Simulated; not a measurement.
Molecular dynamics of ClH5OSi2

The input (input.yaml):

```yaml
crystal:
  periodic: [false, false, false]
  atoms:
    - { symbol: Si, position_ang: [0.056435, 0.020869, 0.045826] }
    - { symbol: Cl, position_ang: [0.235022, 0.61107, 2.034193] }
    - { symbol: H, position_ang: [1.398428, 0.148574, -0.588378] }
    - { symbol: H, position_ang: [-0.961332, 0.925084, -0.573279] }
    - { symbol: O, position_ang: [-0.408978, -1.560358, -0.063256] }
    - { symbol: Si, position_ang: [-1.689056, -2.524987, 0.439242] }
    - { symbol: H, position_ang: [-1.545553, -2.870139, 1.889455] }
    - { symbol: H, position_ang: [-2.994077, -1.814098, 0.226733] }
    - { symbol: H, position_ang: [-1.65229, -3.771314, -0.385737] }
basis:
  gaussian: { orbitals: "6-31G*" }
hamiltonian:
  xc: pbe
  dispersion: d4
md:
  timestep: 1.0
  n_steps: 150
  ensemble: nve
  temperature: 100.0
  initial_velocities: maxwell_boltzmann
  seed: 688560
```

Command:

```bash
$ dft run input.yaml --threads 1 --pin off --max-ram 2048MiB --backend cpu --events-out ev --progress --plain --runs-dir out
```

It starts from a relaxed structure.

Output, in part (step lines, the closing report, with atoms numbered from 0):

```
md step     0: t =     0.00 fs  T =   100.0 K  F+E_penalty+E_count = -30392.37135227 eV  E_kin = 0.090482 eV  conserved = -30392.28087027 eV  (25 SCF iters)
[... lines left out ...]
Total energy: -30392.32484232 eV, -1116.8973372977 hartree
Atom 0 at    -0.066385     0.015813     0.120810 Å, force     0.147379    -0.063544     0.147135 eV/Å
Atom 1 at     0.400282     0.730943     2.030662 Å, force    -0.057825    -0.093655    -0.223764 eV/Å
Atom 2 at     1.157443     0.211548    -0.733836 Å, force    -0.237266    -0.033413     0.140998 eV/Å
Atom 3 at    -1.260031     0.792796    -0.344585 Å, force     0.073301    -0.002680    -0.033085 eV/Å
Atom 4 at    -0.417191    -1.605325     0.179554 Å, force     0.066943     0.178335    -0.011919 eV/Å
Atom 5 at    -1.739717    -2.626069     0.260983 Å, force    -0.289377    -0.362795     0.084498 eV/Å
Atom 6 at    -2.383000    -2.666828     1.621706 Å, force     0.176945     0.124887    -0.040379 eV/Å
Atom 7 at    -2.792406    -2.248063    -0.725618 Å, force    -0.080627     0.225628    -0.113836 eV/Å
Atom 8 at    -1.324885    -4.016202    -0.101158 Å, force     0.200527     0.027237     0.050350 eV/Å
Dipole moment:    -0.185123    -0.087179    -0.299937 e Å
```

The steps, from the saved trajectory:

```tsv
time (fs)	T (K)	potential energy less start (eV)	conserved less start (meV/atom)
0	100	0.000	0.00
5	58	0.038	0.08
10	37	0.058	0.10
15	83	0.016	0.01
20	75	0.023	0.07
25	42	0.054	0.10
30	62	0.035	0.03
35	76	0.022	0.07
40	60	0.037	0.08
45	51	0.044	0.03
50	57	0.040	0.08
55	67	0.030	0.08
60	60	0.037	0.03
65	42	0.053	0.09
70	60	0.036	0.08
75	70	0.027	0.02
80	38	0.057	0.09
85	42	0.053	0.09
90	67	0.030	0.02
95	47	0.049	0.08
100	39	0.056	0.09
105	59	0.038	0.02
110	45	0.050	0.08
115	39	0.056	0.08
120	51	0.044	0.03
125	43	0.052	0.08
130	42	0.053	0.08
135	51	0.044	0.03
140	39	0.056	0.08
145	37	0.058	0.08
150	49	0.047	0.04
```

The run went to its last step. The conserved energy stayed within 0.12 meV per atom of its start (net change 0.036 meV per atom), so the integration is sound. Over the second half the temperature averaged 0.47 of the 100 K drawn at the start: a run that starts near a minimum puts about half its kinetic energy into the potential. A run of 0.15 ps of so small a system gives no equilibrium averages.

The same pairs are bonded in the first frame and the last. Pairs count as bonded within 1.25 times the sum of covalent radii (0.12 Å more for H–H).

Last frame:

```xyz
9
Properties=species:S:1:pos:R:3
Si -0.066 0.016 0.121
Cl 0.400 0.731 2.031
H 1.157 0.211 -0.734
H -1.260 0.793 -0.345
O -0.417 -1.605 0.180
Si -1.740 -2.626 0.261
H -2.383 -2.667 1.622
H -2.792 -2.248 -0.726
H -1.325 -4.016 -0.101
```

Time of the run: 7.1 min on 1 thread of Arm Neoverse V2 (shared host), peak memory 0.12 GiB.
